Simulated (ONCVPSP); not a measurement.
Building the ONCV potential for berkelium (PBE, scalar-relativistic).

| Item | Value |
| --- | --- |
| Element | berkelium |
| Generator | ONCVPSP 4.0.1 |
| Type | optimised norm-conserving Vanderbilt (ONCV) |
| Functional | PBE |
| Relativity | scalar-relativistic |
| Frozen core | [Xe] 4f14 5d10 |
| Valence charge | 19 |
| Reference configuration | 5f9 6s2 6p6 7s0.5 (charge +1.5) |
| Partial waves | 6s+7s: rc 2.25 bohr, ncon 3, nbas 8, qcut 5.2 1/bohr, 2 projectors; 6p: rc 2.10 bohr, ncon 3, nbas 7, qcut 6.1 1/bohr, 2 projectors, debl 3.9 Ha; d scattering state at 0.25 Ha: rc 2.25 bohr, ncon 4, nbas 9, qcut 4.1 1/bohr, 3 projectors, debl 1.3 Ha; 5f: rc 1.25 bohr, ncon 4, nbas 9, qcut 16.2 1/bohr, local |
| Local potential | the f channel |
| Core correction | Teter function, fcfact 4.5, rcfact 1 |

In the d channel the program set the typed energies aside and used 0.050, 1.350, 2.650 Ha.

(1) Estimate the cutoffs (Ha) at which the residual kinetic energy of the hardest occupied pseudo-wave falls to 1 and 0.1 mHa per electron.

(2) What does a ghost test show?

(3) Which valence shell sets the plane-wave cutoff?

(4) Tests: 5f9 6s2 6p6 7s2; 5f9 6s2 6p6 7s1; 5f9 6s2 6p6 7s0; 5f8 6s2 6p6 6d1 7s2. Which has the largest error in its energy relative to the reference configuration, and how large is it?

Results:

(1) 80 Ha and 93 Ha.

(2) Ghosts flagged at negative energy: s at -338.9 eV, p at -117.1 eV; GHOST(+) flagged for d at 85.9 eV. A true bound ghost makes a file unfit for plane-wave use.

(3) 5f: 80 Ha for 1 mHa per electron, against 12 Ha for 6p.

(4) 5f8 6s2 6p6 6d1 7s2, with +53 meV (all-electron minus pseudo) on -7.65 eV.

Run time: the ONCVPSP run behind this needed 8.6 s (wall time) on one thread (processor not recorded).
